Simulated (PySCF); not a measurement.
Intended: CH6BN, singlet, at a GFN2-xTB geometry, DF-MP2/cc-pVDZ run with PySCF.

Here is a job for PySCF.
```python
from pyscf import gto, scf, mp

mol = gto.Mole()
mol.atom = '''
    B    -0.424003   -0.139544    0.333374
    H    -1.240061   -0.487208    1.102521
    C     1.105189   -0.503767    0.529679
    H     1.246260   -1.582645    0.566940
    H     1.478703   -0.116666    1.476203
    H     1.746442   -0.116055   -0.259348
    N    -0.825317    0.602448   -0.760326
    H    -1.777931    0.868168   -0.945213
    H    -0.187315    0.937588   -1.463762
'''
mol.basis = 'cc-pvdz'
mol.charge = 0
mol.spin = 0
mol.verbose = 3
mol.build()

mf = scf.RHF(mol)
mf = mf.density_fit(auxbasis='def2-universal-jkfit')
mf.kernel()

pt = mp.MP2(mf)
pt.kernel()
print('E(MP2) = %.10f' % pt.e_tot)
```

It wrote (shortened):

```
converged SCF energy = -120.551806200736
E(DFRMP2) = -120.965403201499  E_corr = -0.413597000763006
E(SCS-DFRMP2) = -120.966410720852  E_corr = -0.414604520115845
E(MP2) = -120.9654032015
```

Question: Diagnose this run.

Answer: frozen was left out, so core electrons are correlated in a valence basis. The run ends without an error, but with the wrong result: -120.96540 Eh against -120.95780 Eh for the correct input (-4.77 kcal/mol). Signs: MP2 correlation energy -0.4136 Eh in place of -0.4060 Eh. Mend: frozen=3.
```diff
-pt = mp.MP2(mf)
+pt = mp.MP2(mf, frozen=3)
 pt.kernel()
```
